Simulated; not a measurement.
`CB(C)[SiH2]F` + NH₃ → `CB(C)[SiH2]N` + H–F at 700 K and 1 bar (ligand exchange at the Si–F bond).

Calculated with an electronic-structure code (gas phase, PBE0-D4/def2-TZVP geometries, no zero-point term in ΔE). CCSD(T)/CBS adds triple-zeta CCSD(T) − MP2 to the extrapolated MP2 energy (def2 sets, frozen cores). This one scheme is used for every species. Each species was taken in one conformer, which may not be the lowest.

| species | CCSD(T)/CBS energy (Eh) | H − E (kJ/mol) | S (J/(mol·K)) |
| --- | --- | --- | --- |
| `CB(C)[SiH2]F` | -494.64628 | 344.4 | 509.7 |
| NH₃ | -56.50880 | 116.9 | 226.5 |
| `CB(C)[SiH2]N` | -450.72438 | 416.7 | 554.8 |
| H–F | -100.39570 | 45.2 | 198.5 |

H − E and S are ideal-gas, rigid-rotor, harmonic terms from PBE0-D4/def2-TZVP, for one conformer and one mirror image of each species. 1 Eh = 2625.50 kJ/mol, R = 8.31446 J/(mol·K).

Question: By hand: ΔE, ΔH, ΔS and ΔG.

Answer: ΔE = (-450.72438) + (-100.39570) − (-494.64628) − (-56.50880) = 0.03500 Eh = 91.9 kJ/mol. Δ(H − E) = 416.7 + 45.2 − 344.4 − 116.9 = 0.6, so ΔH = 92.5 kJ/mol. ΔS = 554.8 + 198.5 − 509.7 − 226.5 = 17.1 J/(mol·K). ΔG = 92.5 − 700 × (17.1)/1000 = 80.5 kJ/mol.

Question: By hand: the equilibrium constant, and the temperature at which ΔG would vanish if ΔH and ΔS stayed fixed.

Answer: log₁₀ K = −ΔG/(RT ln 10) = -6.0. ΔG = 0 at ΔH/ΔS = 5409 K, far beyond where these terms or the molecules hold.

ΔH outweighs TΔS. A doubt of 5 kJ/mol in ΔE shifts log₁₀ K by 0.4 here. Other conformers and mirror images would add mixing entropy, several J/(mol·K) or more a flexible species. Modes under 60 cm⁻¹, often nearly free rotors, make the harmonic entropy too high. These are equilibria of isolated gas molecules and say nothing of rates. Largest T1 diagnostic: 0.011 (customary marks: 0.02 for closed shells, 0.045 for open ones).

Wall times of runs on species here (2 to 15 atoms): PBE0-D4/def2-TZVP relaxation (4 runs), 0.76 to 60 s each; PBE0-D4/def2-TZVP vibrational analysis (4 runs), 1.2 s to 3.1 min each. They ran on 2 to 4 threads of AMD EPYC 7R13 or Intel Xeon Platinum 8488C (where recorded). Some hosts were shared, so the times are rough. The program was a development build.
